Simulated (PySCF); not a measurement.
Identify the unknown among the candidates.

All candidates are CH8OSSi2.

- 13C NMR: chemical shifts (computed TMS as zero) by class: 4.0 (1 C) ppm [GIAO PBE0/pcSseg-1]
- Dipole: 0.90 D [wB97X-D/def2-SVPD]
- UV, first state: lowest singlet excitation: 6.12 eV (203 nm, f = 0.008) [TDDFT wB97X-D/def2-SVPD]
- Rotational structure: rotational constants A, B, C: 4.170, 1.422, 1.150 GHz [GFN2-xTB]
- UV, strongest line: among the 8 lowest singlet transitions: S8 at 7.73 eV (160 nm, f = 0.042) [TDDFT wB97X-D/def2-SVPD]
- Polarisability: 88.9 au [wB97X-D/def2-SVPD]

Gas-phase values; electronic properties from PySCF, density fitting. Levels stand in brackets. Isolated species at its GFN2-xTB geometry (one conformer only). NMR classes are plain means over equivalent atoms (diastereotopic ones count apart unless rotation or inversion swaps them), as if these changed places fast.

Question: Which candidate is it?
A. `C[Si@H](O)S[SiH3]`
B. `CS[Si@@H](O)[SiH3]`
C. `[SiH3]CO[SiH2]S`

Answer: A. It is `C[Si@H](O)S[SiH3]`. Numbering: `[CH3:1][Si@H:2]([OH:3])[S:4][SiH3:5]`. Its formula, CH8OSSi2, gives 0 degrees of unsaturation, so no ring and no π bond. The one carbon: Si-methyl carbon [C1] (4.0 ppm). The optimised geometry has point group C1 and is an asymmetric top.

The others, at the same levels:
- `CS[Si@@H](O)[SiH3]` fails: its computed 13C shifts are 10.0 (1 C) ppm and rotational constant A is 2.999 GHz (against 4.170 GHz).
- `[SiH3]CO[SiH2]S` fails: its computed 13C shifts are 54.0 (1 C) ppm, rotational constant A is 6.226 GHz (against 4.170 GHz) and smallest rotational constant is 0.900 GHz (against 1.150 GHz).

Each candidate is one conformer, not necessarily the lowest. The conformers computed, where there is a choice (atom-mapped SMILES and torsion angles):
- `[CH3:1][Si@H:2]([OH:3])[S:4][SiH3:5]`: C1–Si2–S4–Si5 -57°, H–O3–Si2–C1 -146°
- `[CH3:1][S:2][Si@@H:3]([OH:4])[SiH3:5]`: C1–S2–Si3–O4 179°, H–O4–Si3–S2 -36°
- `[SiH3:1][CH2:2][O:3][SiH2:4][SH:5]`: Si1–C2–O3–Si4 -99°, C2–O3–Si4–S5 177°, H–S5–Si4–O3 -3°

Wall-clock times with 13 atoms in the input: PBE0/pcSseg-1 NMR shielding (3 runs), 28 to 58 s each; TDDFT wB97X-D/def2-SVPD, 47 s; TDDFT PBE0/def2-SVPD (2 runs), 50 to 60 s each. They ran on one thread of Arm Neoverse N1 or Intel Xeon at 2.5 GHz. This isn't a like-for-like benchmark. The hosts were shared, so the times are rough.
